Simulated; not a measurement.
The gradient vanishes at this geometry of [BCl2]+ (point group D∞h).

```xyz
3

Cl    -1.6185    -0.0494     0.0273
B      0.0000     0.0000     0.0000
Cl     1.6185     0.0494    -0.0273
```
Charge +1, spin multiplicity 1.

### Question
Minimum or saddle, according to PBE/def2-TZVP, restricted?

### Answer
Minimum. Harmonic wavenumbers (cm⁻¹): 317, 317, 550, 1453.
